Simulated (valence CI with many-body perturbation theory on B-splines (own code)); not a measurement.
Mc XXXIV: what each term of the Hamiltonian does

Calculated by configuration interaction combined with many-body perturbation theory (CI+MBPT): four valence electrons over a frozen Dirac-Fock core [Xe] 4f14 5d10, a basis of 8 s, 8 p, 9 d, 9 f, 6 g, 3 h, 2 i functions for each j, with the one-electron correlation potential Σ1 (screened to all orders), the two-electron term Σ2, the three-electron term Σ3, Breit, model QED; selected single and double excitations, second order for the rest, scaled by the run's own slope (own B-spline code, finite nucleus).

The last digits are not significant, and no measured levels were compared; by estimate large intervals hold to a few tenths of a per cent, small ones and those within an open d or f shell to about a per cent. Core correlation moves these levels by up to 15000 cm⁻¹, and in measured spectra 5 to 20 % of such shifts remained as error; rates that hang on mixing are uncertain with them. The start configuration was taken from a lighter ion of the sequence.

Each rung adds one term. CI alone is the Dirac-Coulomb CI over the frozen core; QED comes last and gives the full result, which names the levels. Energies are above (5f5/2^4) J=4 on the same rung, in cm⁻¹. A blank means that the level has no clear partner on that rung.

Levels are named by their leading jj configuration (3d3/2^4 stands for four electrons in 3d with j = 3/2), which in mixed levels can hold well under half, so a name can repeat and another be missing. Letters in brackets count levels of one name in rising energy.

```
                  Level  CI alone     Σ1      Σ2    Σ3  Breit    QED    Full
          (5f5/2^4) J=2     21591    -12    -925  +353   +346   -4.9   21348
          (5f5/2^4) J=0     69579   +100   -2364  +324   +603    +40   68282
(5f5/2^3 5f7/2) J=5 [a]     67896  +1391   +1134   +92  -2041   +304   68776
(5f5/2^3 5f7/2) J=4 [a]     81087  +1345    +749   +78  -1798   +289   81750
(5f5/2^3 5f7/2) J=1 [a]     84529  +1387    +534  +447  -1562   +297   85632
(5f5/2^3 5f7/2) J=6 [a]     90254  +1485    +145   -63  -2527   +318   89611
(5f5/2^3 5f7/2) J=3 [a]     92120  +1398    +702  +243  -1809   +300   92953
(5f5/2^3 5f7/2) J=2 [a]     93552  +1396     -16  +274  -1687   +296   93814
    (5f5/2^3 5f7/2) J=7     96080  +1424   -1046  -123  -2691   +303   93948
(5f5/2^3 5f7/2) J=3 [b]     96075  +1403    -290  +427  -1643   +302   96274
    (5f5/2^3 5f7/2) J=8     99894  +1392   -1722  -8.2  -2922   +296   96930
(5f5/2^3 5f7/2) J=2 [b]    102565  +1457    +614  -227  -1782   +312  102940
(5f5/2^3 5f7/2) J=5 [b]    113141  +1475   -1026   +66  -2183   +313  111785
(5f5/2^3 5f7/2) J=4 [b]    124824  +1502   -1964  +796  -2016   +317  123458
       (5f5/2^3 6s) J=4     99133  -2898  +13509  +624  +6849  +7622  124838
(5f5/2^3 5f7/2) J=1 [b]    133029  +1489   -1672  +456  -1362   +327  132266
       (5f5/2^3 6s) J=5    111305  -2890  +14984  +443  +6707  +7596  138145
(5f5/2^3 5f7/2) J=4 [c]    143654  +1705   -1803  +215  -2145   +374  141999
(5f5/2^3 5f7/2) J=6 [b]                    -2286  +307  -2436   +360  145878
```

The middle columns are the shifts that each term adds.

Problem. How does the ionisation energy move along the ladder, and which term matters most?

Solution. CI alone 974.57, + Σ1 977.67, + Σ2 981.58, + Σ3 981.49, + Breit 981.22, + QED 981.34 eV. The largest step is Σ2, 3.91 eV.

Run time: the calculation behind this took 7.1 min of wall time on one thread of Intel Xeon at 2.3 GHz. The host was shared with other jobs, which can slow a run.
